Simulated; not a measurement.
Worked example: C2H8O2Si + CH7FSi2 → CH8O2Si2 + C2H7FSi

Species: C2H8O2Si `CO[SiH](C)O`, singlet; CH7FSi2 `F[SiH2]C[SiH3]`, singlet; CH8O2Si2 `CO[SiH](O)[SiH3]`, singlet; C2H7FSi `CC[SiH2]F`, singlet. The partners trade CH3 for SiH3: Si–CH3 and C–SiH3 bonds give way to Si–SiH3 and C–CH3.

Shapes, held fixed at every level: PBE0-D4/def2-TZVP. Flexible molecules stand in one conformer, not always the lowest. Programs: an electronic-structure code. Electronic energies: no zero-point or thermal term.

At CCSD(T)/CBS estimate; 1 Eh = 2625.50 kJ/mol:

| species | energy (Eh) |
| --- | --- |
| C2H8O2Si | -520.448082 |
| CH7FSi2 | -720.284427 |
| CH8O2Si2 | -771.445421 |
| C2H7FSi | -469.260029 |

Q: Work out ΔE of the reaction at this level.

A: 
1. Products less reactants: (-771.445421) + (-469.260029) − [(-520.448082) + (-720.284427)] = 0.027059 Eh = +71.0 kJ/mol.

Other levels give +55.4 (PBE-D4/def2-TZVPP) to +78.1 kJ/mol (MP2/def2-TZVPP). No measured value is set beside it here. The CBS estimate extrapolates MP2 from def2-TZVPP and def2-QZVPP and adds CCSD(T) − MP2 in the triple-zeta set, cores frozen.

Time and hardware: 22 of the runs behind this (inputs of 11 to 13 atoms) took 2 s to 5.9 min of wall time each (median 8.8 s), on 2 to 4 threads of AMD EPYC 7R13 or Arm Neoverse V2 (where recorded), plus one NVIDIA H100 GPU for 7 of the runs. Some hosts and some GPUs were shared with other jobs. The program was a development build.
